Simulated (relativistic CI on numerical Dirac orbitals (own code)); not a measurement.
# Line list: Forbidden lines, Fl LXVIII

Method of calculation: Dirac-Coulomb-Breit CI, KLI orbitals optimised for each configuration, model QED (radiative potential, 1s self-energy scaled to tabulated hydrogen-like ionisation energies up to Z = 110 and extrapolated), unscaled Slater integrals (own radial code, finite nucleus).

CI space (outside the closed core [Ar] 3d10): 4s²4p⁶4d¹⁰4f, 4s²4p⁶4d⁹4f², 4s²4p⁵4d¹⁰4f², 4s²4p⁶4d¹⁰5s, 4s²4p⁶4d¹⁰5p, 4s4p⁶4d¹⁰4f², 4s²4p⁶4d⁹4f5s, 4s²4p⁶4d¹⁰5d, 4s²4p⁶4d⁹4f5p, 4s²4p⁶4d¹⁰5f, 4s²4p⁶4d¹⁰5g, 4s²4p⁵4d¹⁰4f5s, 4s²4p⁶4d¹⁰6s, 4s²4p⁶4d⁹4f5f, 4s²4p⁶4d¹⁰6p, 4s²4p⁶4d¹⁰6d, 4s²4p⁶4d¹⁰6f, 4s4p⁶4d¹⁰5s², 4s²4p⁶4d¹⁰7s, 4s²4p⁶4d¹⁰7d, 4s²4p⁶4d¹⁰8s, 4s4p⁶4d¹⁰4f5p. Double excitations out of closed p, d and f shells are left out; levels of such configurations are missing from the list, as are those of other unlisted configurations, and high levels can miss mixing partners.

| λ vac (nm) | Lower | Upper | Type | A (s⁻¹) | log gf |
| --- | --- | --- | --- | --- | --- |
| 2.6963 | 4s²4p⁶4d¹⁰4f ²F°5/2 [1] | 4s²4p⁶4d⁹4f² ⁴D1/2 [30] | M2 | 7.91e+05 | -6.76 |
| 2.6990 | 4s²4p⁶4d¹⁰4f ²F°7/2 [2] | 4s²4p⁶4d⁹4f² ²H11/2 [53] | M2 | 2.94e+05 | -6.41 |
| 2.7271 | 4s²4p⁶4d¹⁰4f ²F°7/2 [2] | 4s²4p⁶4d⁹4f² ²H11/2 [50] | M2 | 3.05e+05 | -6.39 |
| 2.7935 | 4s²4p⁶4d¹⁰4f ²F°5/2 [1] | 4s²4p⁶4d⁹4f² ⁴F7/2 [15] | M2 | 1.26e+05 | -6.93 |
| 7.8013 | 4s²4p⁶4d⁹4f² ²K13/2 [6] | 4s²4p⁶4d⁹4f² ⁴K11/2 [65] | M1 | 2.60e+07 | -3.54 |
| 8.0708 | 4s²4p⁶4d⁹4f² ⁴I11/2 [8] | 4s²4p⁶4d⁹4f² ⁴K11/2 [65] | M1 | 6.08e+06 | -4.15 |
| 17.056 | 4s²4p⁶4d⁹4f² ²K13/2 [6] | 4s²4p⁶4d⁹4f² ²I13/2 [38] | M1 | 5.09e+04 | -5.51 |
| 17.590 | 4s²4p⁶4d⁹4f² ⁴H9/2 [7] | 4s²4p⁶4d⁹4f² ²H11/2 [39] | M1 | 7.92e+04 | -5.36 |
| 17.947 | 4s²4p⁶4d⁹4f² ⁴H11/2 [19] | 4s²4p⁶4d⁹4f² ⁴H13/2 [56] | M1 | 1.12e+05 | -5.12 |
| 19.440 | 4s²4p⁶4d⁹4f² ⁴I13/2 [25] | 4s²4p⁶4d⁹4f² ⁴H13/2 [56] | M1 | 2.30e+05 | -4.74 |
| 19.955 | 4s²4p⁶4d⁹4f² ⁴G9/2 [17] | 4s²4p⁶4d⁹4f² ²H11/2 [53] | M1 | 1.23e+05 | -5.05 |
| 20.243 | 4s²4p⁶4d⁹4f² ⁴K15/2 [16] | 4s²4p⁶4d⁹4f² ⁴I15/2 [51] | M1 | 1.21e+05 | -4.93 |
| 20.386 | 4s²4p⁶4d⁹4f² ⁴P1/2 [12] | 4s²4p⁶4d⁹4f² ²P1/2 [41] | M1 | 7.14e+05 | -5.05 |
| 20.684 | 4s²4p⁶4d⁹4f² ⁴H9/2 [7] | 4s²4p⁶4d⁹4f² ⁴H11/2 [32] | M1 | 1.64e+05 | -4.90 |
| 21.491 | 4s²4p⁶4d⁹4f² ⁴I11/2 [8] | 4s²4p⁶4d⁹4f² ⁴H11/2 [32] | M1 | 6.47e+04 | -5.27 |
| 21.596 | 4s²4p⁶4d⁹4f² ⁴G9/2 [17] | 4s²4p⁶4d⁹4f² ²H11/2 [50] | M1 | 3.91e+05 | -4.48 |
| 21.850 | 4s²4p⁶4d⁹4f² ⁴K15/2 [16] | 4s²4p⁶4d⁹4f² ⁴H13/2 [49] | M1 | 1.17e+05 | -4.93 |
| 21.952 | 4s²4p⁶4d⁹4f² ²K13/2 [6] | 4s²4p⁶4d⁹4f² ²H11/2 [26] | M1 | 1.13e+05 | -5.01 |
| 21.998 | 4s²4p⁶4d⁹4f² ⁴H11/2 [32] | 4s²4p⁶4d⁹4f² ⁴H13/2 [56] | M1 | 9.73e+05 | -4.01 |
| 22.079 | 4s²4p⁶4d⁹4f² ⁴H13/2 [21] | 4s²4p⁶4d⁹4f² ⁴I15/2 [51] | M1 | 2.86e+05 | -4.48 |
| 22.308 | 4s²4p⁶4d⁹4f² ²K13/2 [6] | 4s²4p⁶4d⁹4f² ⁴I13/2 [25] | M1 | 3.76e+05 | -4.41 |
| 22.654 | 4s²4p⁶4d⁹4f² ⁴H11/2 [19] | 4s²4p⁶4d⁹4f² ²H11/2 [50] | M1 | 3.93e+05 | -4.44 |
| 23.207 | 4s²4p⁶4d⁹4f² ⁴H9/2 [7] | 4s²4p⁶4d⁹4f² ²H11/2 [26] | M1 | 1.32e+05 | -4.89 |
| 23.267 | 4s²4p⁶4d⁹4f² ⁴H11/2 [19] | 4s²4p⁶4d⁹4f² ⁴H13/2 [49] | M1 | 5.36e+05 | -4.22 |
| 23.287 | 4s²4p⁶4d⁹4f² ²H11/2 [26] | 4s²4p⁶4d⁹4f² ²H11/2 [53] | M1 | 2.58e+05 | -4.60 |
| 23.353 | 4s²4p⁶4d⁹4f² ⁴H13/2 [21] | 4s²4p⁶4d⁹4f² ²H11/2 [50] | M1 | 1.72e+05 | -4.77 |
| 23.433 | 4s²4p⁶4d⁹4f² ⁴G9/2 [28] | 4s²4p⁶4d⁹4f² ²H11/2 [53] | M1 | 8.01e+05 | -4.10 |
| 23.623 | 4s²4p⁶4d⁹4f² ⁴I13/2 [25] | 4s²4p⁶4d⁹4f² ⁴I15/2 [51] | M1 | 9.52e+05 | -3.89 |
| 23.884 | 4s²4p⁶4d⁹4f² ²K13/2 [6] | 4s²4p⁶4d⁹4f² ⁴H13/2 [21] | M1 | 1.34e+05 | -4.79 |
| 24.005 | 4s²4p⁶4d⁹4f² ⁴H13/2 [21] | 4s²4p⁶4d⁹4f² ⁴H13/2 [49] | M1 | 5.22e+05 | -4.20 |
| 24.131 | 4s²4p⁶4d¹⁰4f ²F°5/2 [1] | 4s²4p⁶4d¹⁰4f ²F°7/2 [2] | M1 | 8.12e+05 | -4.25 |
| 24.228 | 4s²4p⁶4d⁹4f² ⁴I11/2 [8] | 4s²4p⁶4d⁹4f² ²H11/2 [26] | M1 | 5.02e+05 | -4.28 |
| 24.345 | 4s²4p⁶4d⁹4f² ⁴K15/2 [16] | 4s²4p⁶4d⁹4f² ⁴K17/2 [47] | M1 | 1.19e+06 | -3.72 |
| 24.549 | 4s²4p⁶4d⁹4f² ²H9/2 [22] | 4s²4p⁶4d⁹4f² ²H11/2 [50] | M1 | 5.00e+05 | -4.27 |
| 24.663 | 4s²4p⁶4d⁹4f² ⁴I11/2 [8] | 4s²4p⁶4d⁹4f² ⁴I13/2 [25] | M1 | 8.06e+05 | -3.99 |
| 25.091 | 4s²4p⁶4d⁹4f² ⁴G5/2 [3] | 4s²4p⁶4d⁹4f² ⁴F7/2 [15] | M1 | 8.07e+05 | -4.22 |
| 25.553 | 4s²4p⁶4d⁹4f² ²H11/2 [26] | 4s²4p⁶4d⁹4f² ²H11/2 [50] | M1 | 1.87e+05 | -4.66 |
| 25.716 | 4s²4p⁶4d⁹4f² ²H9/2 [13] | 4s²4p⁶4d⁹4f² ⁴H11/2 [32] | M1 | 8.85e+05 | -3.98 |
| 26.259 | 4s²4p⁶4d⁹4f² ⁴H9/2 [7] | 4s²4p⁶4d⁹4f² ⁴H11/2 [19] | M1 | 7.68e+05 | -4.02 |
| 26.335 | 4s²4p⁶4d⁹4f² ²H11/2 [26] | 4s²4p⁶4d⁹4f² ⁴H13/2 [49] | M1 | 2.32e+05 | -4.47 |
| 26.483 | 4s²4p⁶4d⁹4f² ²K13/2 [6] | 4s²4p⁶4d⁹4f² ⁴K15/2 [16] | M1 | 1.13e+06 | -3.72 |
| 26.570 | 4s²4p⁶4d⁹4f² ²I13/2 [38] | 4s²4p⁶4d⁹4f² ⁴H13/2 [56] | M1 | 2.99e+05 | -4.35 |
| 26.604 | 4s²4p⁶4d⁹4f² ⁴I11/2 [8] | 4s²4p⁶4d⁹4f² ⁴H13/2 [21] | M1 | 3.80e+05 | -4.25 |
| 28.964 | 4s²4p⁶4d⁹4f² ²L17/2 [23] | 4s²4p⁶4d⁹4f² ⁴K17/2 [47] | M1 | 2.20e+05 | -4.30 |
| 33.058 | 4s²4p⁶4d⁹4f² ²K15/2 [36] | 4s²4p⁶4d⁹4f² ⁴I15/2 [51] | M1 | 1.61e+05 | -4.37 |

Terms are leading LS components. Brackets give the number of a level in order of energy, since labels repeat. The list gives strong lines, with weight on those to low levels, among the lowest 400 of 647 levels, so that lines to higher ones, which can be the strongest, are missing. Levels whose partners in the same complex of configurations lie outside the list can be far off, and so can their lines. Rates are taken at the computed energies, electric ones in the length gauge.

At this charge energies of transitions that change n are usually good to better than 1 %, and those within a shell (Δn = 0) to a few per cent.

LS names give the leading component of a level, which can be under half, so a name can repeat, a term be missing and a line seem to break the LS rules.

Timing: the calculation behind this took 2.1 s of wall time on one thread of Arm Neoverse V1. The host was shared with other jobs, which can slow a run.
